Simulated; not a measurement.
Ligand exchange: C2H7BS + InH2(SH) → C2H7BS2 + InH3

Species: C2H7BS `CCBS`, singlet; InH2(SH), singlet; C2H7BS2 `CCB(S)S`, singlet; InH3 `[InH3]`, singlet. The partners trade H for SH: B–H and In–SH bonds give way to B–SH and In–H.

Shapes, held fixed at every level: PBE0-D4/def2-TZVP. Flexible molecules stand in one conformer, not always the lowest. Programs: an electronic-structure code. The zero-point and thermal change to 298 K, harmonic and unscaled (PBE0-D4/def2-TZVP), is -6.2 kJ/mol.

```
                level                    kind  ΔH(298 K) (kJ/mol)  less CCSD(T)/def2-TZVPP core time (sum over the molecules)
    PBE-D4/def2-TZVPP                     GGA               +23.3                     -3.1                               26 s
  BHLYP-D4/def2-TZVPP           global hybrid               +29.8                     +3.4                               36 s
r2SCAN0-D4/def2-TZVPP           global hybrid               +25.9                     -0.5                               53 s
   wB97X-V/def2-TZVPP  range-separated hybrid               +24.7                     -1.7                               74 s
     CCSD(T)/def2-SVP   coupled cluster or CI               +16.3                    -10.1                               38 s
        CCSD/def2-SVP   coupled cluster or CI               +18.4                     -8.0                                  –
      CCSD/def2-TZVPP   coupled cluster or CI               +28.7                     +2.3                                  –
   CCSD(T)/def2-TZVPP   coupled cluster or CI               +26.4                      0.0                             15 min
```

The highest level, CCSD(T)/def2-TZVPP, gives ΔH(298 K) = +26.4 kJ/mol; the levels span +16.3 to +29.8. The column of differences is taken from that level and isn't an error. No measured value is set beside it here. For atoms past krypton def2 sets carry core potentials with scalar relativity. Outer-core shells of In are correlated in most correlated rows, in sets that cover them unevenly. Core time is wall time times threads, on shared x86 and Arm servers, and rough.

Cost: 28 timed runs behind this (inputs of 4 to 12 atoms) needed 0.6 s to 4.3 min of wall time each (median 3.9 s), on 2 to 4 threads of Arm Neoverse V1 (where recorded), plus one NVIDIA H100 GPU for one of the runs. Among them: PBE-D4/def2-TZVPP single point (4 runs), 1.2 to 3.7 s each on 2 to 4 threads; PBE0-D4/def2-TZVP vibrational analysis (4 runs), 27 s to 4.3 min each on 2 to 4 threads. Launch command of the longest: `dft run in.yaml --threads 2 --pin off --events-out ev --progress --plain --max-ram 32768MiB --backend cpu`. Each time covers all that its run computed. Some hosts and some GPUs were shared, so the times are rough. The program was a development build.
